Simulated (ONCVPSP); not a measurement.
Configuration tests for thorium (ONCV)

* Element: thorium
* Generator: ONCVPSP 4.0.1
* Type: optimised norm-conserving Vanderbilt (ONCV)
* Functional: PBE
* Relativity: scalar-relativistic
* Frozen core: [Xe] 4f14 5d10
* Valence charge: 12
* Reference configuration: 6s2 6p6 6d2 7s2
* Partial waves: 6s+7s: rc 2.20 bohr, ncon 4, nbas 7, qcut 4.9 1/bohr, 2 projectors; 6p: rc 1.85 bohr, ncon 4, nbas 9, qcut 4.8 1/bohr, 2 projectors, debl 1.3 Ha; 6d: rc 3.70 bohr, ncon 4, nbas 9, qcut 3.6 1/bohr, 3 projectors, debl 1.9 Ha; f scattering state at 0.07 Ha: rc 3.10 bohr, ncon 4, nbas 8, qcut 3.5 1/bohr, 1 projector
* Local potential: polynomial inside 1.55 bohr (lpopt 5, dvloc0 1 Ha)
* Core correction: polynomial model core, fcfact 0.45

In the f channel the program set the typed energies aside and used -0.140 Ha.

Energies are relative to the spin-unpolarised reference configuration 6s2 6p6 6d2 7s2; without spin polarisation the order of configurations can differ from experiment.

| valence configuration | charge | ΔE all-electron (eV) | error AE − PS (meV) |
| --- | --- | --- | --- |
| 6s2 6p6 6d2 7s1 | +1 | 6.886 | -3.7 |
| 6s2 6p6 6d2 7s0 | +2 | 19.070 | -15 |
| 6s2 6p6 6d2 7s0 7p1 | +1 | 10.900 | -8.0 |

**Question.** What are ΔE and the potential's error for 6s2 6p6 6d1 7s0?

**Answer.** ΔE = 37.888 eV all-electron; the error (AE − PS) is -7.5 meV.

Note: ghosts flagged at negative energy: s at -0.04 eV; GHOST(+) flagged for p at 97.6 eV, d at 225.3 eV. A true bound ghost makes a file unfit for plane-wave use.

Timing: the ONCVPSP run behind this took 7.8 s (wall time) on one thread (processor not recorded).
